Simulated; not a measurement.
`[CH3][SnH2][SiH2][InH][Cl]` and `[CH3][SnH2][SiH2]S` differ in one atom or group.

PBE0-D4/def2-TZVP geometries, multiplicity 1. Each molecule was computed in one conformer, which needn't be the lowest.

Elements past krypton have def2 core potentials.

| property | `[CH3][SnH2][SiH2][InH][Cl]` |
| --- | --- |
| size of the dipole moment (B3LYP/def2-TZVPP) / D | 2.30 |
| HOMO–LUMO gap (B3LYP/def2-TZVPP) / eV | 4.81 |
| HOMO energy (PBE0/def2-TZVPP) / eV | -7.38 |
| HOMO energy (ωB97M-V/def2-TZVPP) / eV | -9.30 |
| HOMO energy (B3LYP/def2-TZVPP) / eV | -7.18 |
| HOMO energy (PBE/def2-TZVPP) / eV | -6.36 |

Problem. Give the same properties after the change, and the shifts. (Estimate.)

Solution. The calculation gave: 
```csv
property,`[CH3][SnH2][SiH2]S`,shift
size of the dipole moment (B3LYP/def2-TZVPP) / D,0.92,-1.38
HOMO–LUMO gap (B3LYP/def2-TZVPP) / eV,6.34,1.53
HOMO energy (PBE0/def2-TZVPP) / eV,-7.08,0.30
HOMO energy (ωB97M-V/def2-TZVPP) / eV,-9.12,0.18
HOMO energy (B3LYP/def2-TZVPP) / eV,-6.87,0.31
HOMO energy (PBE/def2-TZVPP) / eV,-5.98,0.38
```

With PBE0 the HOMO rises by 0.30 eV and the LUMO rises by 1.78 eV, so the gap widens by about 1.48 eV. PBE moves the HOMO by 0.38 eV and ωB97M-V by 0.18 eV. Dipoles are sizes alone; their direction can turn.

B3LYP here is the variant with VWN-RPA as its local correlation; programs differ in this.

Positive LUMOs are unbound, so they and the gaps depend on the basis.

Wall-clock times of runs on species here (12 to 13 atoms): PBE0-D4/def2-TZVPP single point (2 runs), 2.3 to 3.6 s each on 2 to 4 threads, plus one NVIDIA H100 GPU for one of the runs; PBE0-D4/def2-TZVP vibrational analysis, 2.5 min on one NVIDIA H100 GPU, with 2 threads. They ran on AMD EPYC 7R13 or Arm Neoverse V2. The hosts and some GPUs were shared, so the times are rough. The program was a development build.
